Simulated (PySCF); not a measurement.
Species: 4-hydroxybenzyl alcohol, C₇H₈O₂.
SMILES: `OCc1ccc(cc1)O`

Computed with TDDFT PBE0/def2-SVPD, vertical, gas phase, core orbitals frozen in the response (PySCF 2.14.0, density-fitted response routines). The structure is a single GFN2-xTB conformer in the gas phase; no vibrational or solvent corrections. Torsions of this conformer, `[OH:1][CH2:2][c:3]1[cH:4][cH:5][c:6]([OH:7])[cH:8][cH:9]1`: O1–C2–C3–C4 27°, H–O1–C2–C3 178°, H–O7–C6–C5 0°.

Broadening: Gaussians 0.5 eV wide at half height, area fixed by f = 4.319×10⁻⁹ ∫ε dν̃. The width is an assumption, not a result. The curve ends short of the highest state used, and states not computed would add to its high-energy end.

λ (nm), ε (L mol⁻¹ cm⁻¹) and a bar:
```
    200.4       1329 ######
    204.2       2459 ############
    207.9       4207 ####################
    211.7       5776 ############################
    215.5       6233 ##############################
    219.2       5439 ##########################
    223.0       3941 ###################
    226.7       2577 ############
    230.5       1729 ########
    234.2       1463 #######
    238.0       1528 #######
    241.7       1650 ########
    245.5       1651 ########
    249.2       1481 #######
    253.0       1181 ######
    256.8        843 ####
    260.5        551 ###
    264.3        325 ##
    268.0        179 #
    271.8         90 
    275.5         43 
    279.3         19 
    283.0          8 
    286.8          3
```

Question: Locate the maxima and give the states behind the curve.

Answer: 244 nm (5.09 eV), ε about 1700, made up of S1 (98%); 215 nm (5.77 eV), ε about 6300, made up of S2 (98%) (ε in L mol⁻¹ cm⁻¹; maxima over ε = 5, shares over 10%). The states used: S1 5.07 eV (f 0.030); S2 5.77 eV (f 0.113); S3 5.82 eV (f 0.0018); S4 6.10 eV (f 0.0025); S5 6.61 eV (f 0.023); S6 6.79 eV (f 0.140).

Question: On this curve, what absorbance would a 10⁻³ mol/L sample give at 280 nm over a 1 cm path?

Answer: 280 nm is 4.428 eV, where ε is about 16 L mol⁻¹ cm⁻¹, so A = ε c l ≈ 0.016 (Beer–Lambert, with the gas-phase spectrum and the assumed width).

Question: What would ε be at 5.77 eV, the highest of these maxima, with half the width (0.25 eV)?

Answer: About 12400 L mol⁻¹ cm⁻¹ against 6250, a factor of about 1.98; a lone state at its own centre would give exactly 2.

Question: Coming from long wavelengths, where does ε first pass 100 L mol⁻¹ cm⁻¹?

Answer: At about 271 nm (4.57 eV), 0.50 eV below S1.

Cost: the TDDFT PBE0/def2-SVPD run behind this (17 atoms in its input) needed 1.8 min of wall time on one thread (processor not recorded).
